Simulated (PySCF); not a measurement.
# Mayer bond orders and bond lengths

Al(THF)F3, C₄H₈AlF₃O.
Cartesian coordinates in Å at the PBE0-D3(BJ)/def2-SVP level; atoms count from 1:
```xyz
17
C4H8AlF3O angstrom
Al     0.1895    0.3539   -2.1844
O      0.4351    0.7761   -0.3396
C      1.2576   -0.1522    0.4059
C      0.2786   -1.0056    1.2210
C     -1.0987   -0.3672    0.9693
C     -0.7587    1.0120    0.4401
H      1.9322    0.4454    1.0362
H      1.8558   -0.7125   -0.3237
H      0.2922   -2.0506    0.8865
H      0.5494   -0.9853    2.2861
H     -1.6395   -0.9295    0.1956
H     -1.7258   -0.3237    1.8703
H     -1.4943    1.4607   -0.2388
H     -0.4983    1.7279    1.2362
F      1.6994    0.6134   -2.8308
F     -1.0626    1.3925   -2.5586
F     -0.2407   -1.2557   -2.0109
```

Bond orders from the PBE0/pcSseg-1 (pcSseg-2 on Al) density (PySCF). One conformer (not necessarily the lowest) at the PBE0-D3(BJ)/def2-SVP geometry, without solvent, vibrations or thermal averaging.

Q: Set the Mayer orders of the bonds beside their lengths.

A: 
```
   bond  length (Å)  Mayer order
 Al1–O2       1.908        0.380
Al1–F15       1.663        0.893
Al1–F16       1.669        0.855
Al1–F17       1.675        0.830
  O2–C3       1.447        0.790
  O2–C6       1.445        0.798
  C3–C4       1.533        1.031
  C3–H7       1.100        0.952
  C3–H8       1.097        0.937
  C4–C5       1.539        1.028
  C4–H9       1.097        0.945
 C4–H10       1.099        0.949
  C5–C6       1.516        1.037
 C5–H11       1.099        0.928
 C5–H12       1.099        0.949
 C6–H13       1.097        0.931
 C6–H14       1.102        0.949
```

Bonds between the same two heavy elements. Al–F: lowest Al1–F17 (0.830, 1.675 Å), highest Al1–F15 (0.893, 1.663 Å). C–O: all 2 within 0.02 of one another (0.790 to 0.798). C–C: all 3 within 0.02 of one another (1.028 to 1.037).

Q: Sum the orders of all bonds at each heavy atom with more than one neighbour.

A: Al1 2.958, O2 1.968, C3 3.710, C4 3.953, C5 3.942, C6 3.715. Orders between atoms that aren't bonded are not in these sums.

The Mayer order sums products of elements of PS (density times overlap matrix) between the two atoms' basis functions, so it depends on the basis set.

Time and hardware: the PBE0/pcSseg-1 Al:pcSseg-2 NMR shielding run behind this (17 atoms in its input) took 80 s of wall time on one thread of Intel Xeon at 2.7 GHz, with a peak memory of 1.2 GiB. The host was shared with other jobs, which can slow a run.
